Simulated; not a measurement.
C10H9N can be A, `Cc1cccc2cccnc12`, or B, `Cc1ccc2ccccc2n1`.

Calculated with an electronic-structure code (gas phase, PBE0-D4/def2-TZVP geometries, no zero-point term in ΔE). CCSD(T)/CBS adds triple-zeta CCSD(T) − MP2 to the extrapolated MP2 energy (def2 sets, frozen cores). Functionals use def2-TZVPP. B3LYP here is the variant with VWN-RPA as its local correlation; programs differ in this.

A:

Z-matrix (Å, degrees):
```
C
C 1 1.493
H 1 1.092 2 110.9
H 1 1.092 2 110.9 3 117.7
H 1 1.091 2 110.8 3 -121.1
C 2 1.372 1 122.0 3 121.1
C 2 1.423 1 119.7 3 -58.9
C 6 1.408 2 122.0 1 -180.0
H 6 1.085 2 119.0 1 -0.0
N 7 1.354 2 118.2 1 0.0
C 7 1.421 2 119.7 1 180.0
C 8 1.365 6 120.4 2 -0.0
H 8 1.084 6 119.4 2 180.0
C 10 1.307 7 118.3 2 180.0
C 11 1.408 7 117.5 2 180.0
H 12 1.085 8 121.1 6 -180.0
C 14 1.408 10 124.1 7 0.0
H 14 1.088 10 116.4 7 180.0
H 15 1.085 11 119.3 7 180.0
H 17 1.083 14 120.0 10 180.0
```

B:

```xyz
20

C    -3.1722    0.7063    0.7917
C    -1.7733    0.2274    0.5660
C    -1.3131   -0.9365    1.2340
C    -0.0391   -1.3697    1.0264
C     0.8014   -0.6529    0.1499
C     2.1322   -1.0255   -0.1259
C     2.8939   -0.2845   -0.9878
C     2.3528    0.8582   -1.6065
C     1.0633    1.2423   -1.3565
C     0.2548    0.4980   -0.4730
N    -1.0174    0.9137   -0.2530
H    -3.8976   -0.0612    0.5072
H    -3.3548    1.6034    0.2032
H    -3.3407    0.9327    1.8486
H    -1.9817   -1.4673    1.9021
H     0.3393   -2.2569    1.5241
H     2.5414   -1.9077    0.3557
H     3.9169   -0.5746   -1.1971
H     2.9668    1.4370   -2.2872
H     0.6270    2.1179   -1.8217
```

**Question.** Which isomer does CCSD(T)/CBS put lower? Give the gap. (An estimate is asked.)

**Answer.** Computed: B, by 1.4 kcal/mol.

**Question.** Give E(B) − E(A) in kcal/mol with CCSD(T)/def2-TZVPP, ωB97M-V, HF/def2-TZVPP, B3LYP-D4, PBE-D4, BLYP-D4, PBE0-D4. (Estimate.)

**Answer.** The calculation gave: CCSD(T)/def2-TZVPP -1.4, ωB97M-V -1.5, HF/def2-TZVPP -2.6, B3LYP-D4 -1.4, PBE-D4 -1.4, BLYP-D4 -1.3, PBE0-D4 -1.4. None reverses the order clearly.

Largest T1 diagnostic: 0.012.

In def2-TZVPP, CCSD(T) changes the Hartree–Fock value by +1.3 kcal/mol (the triples alone add +0.2 kcal/mol) and MP2 changes it by +1.9 kcal/mol. Leaving LDA and LC-ωPBE aside and taking each functional with its dispersion term where it has one, the values, not all of them listed here, spread over 0.5 kcal/mol, from CAM-B3LYP-D4 to revPBE-D4.

Wall-clock times of runs on species here (20 atoms): revPBE-D4/def2-TZVPP single point (2 runs), 2.4 to 4.1 s each; PBE0-D4/def2-TZVPP single point (2 runs), 2.7 to 3.9 s each; CAM-B3LYP-D4/def2-TZVPP single point (2 runs), 3.1 to 4.3 s each; LC-wPBE/def2-TZVPP single point (2 runs), 4 to 4.2 s each; wB97M-V/def2-TZVPP single point (2 runs), 7.5 to 14 s each; CCSD(T)/def2-TZVPP single point (2 runs), 44 to 64 s each. They ran on one NVIDIA H100 GPU, with 4 threads of AMD EPYC 7R13. The hosts and some GPUs were shared, and the program was a development build.
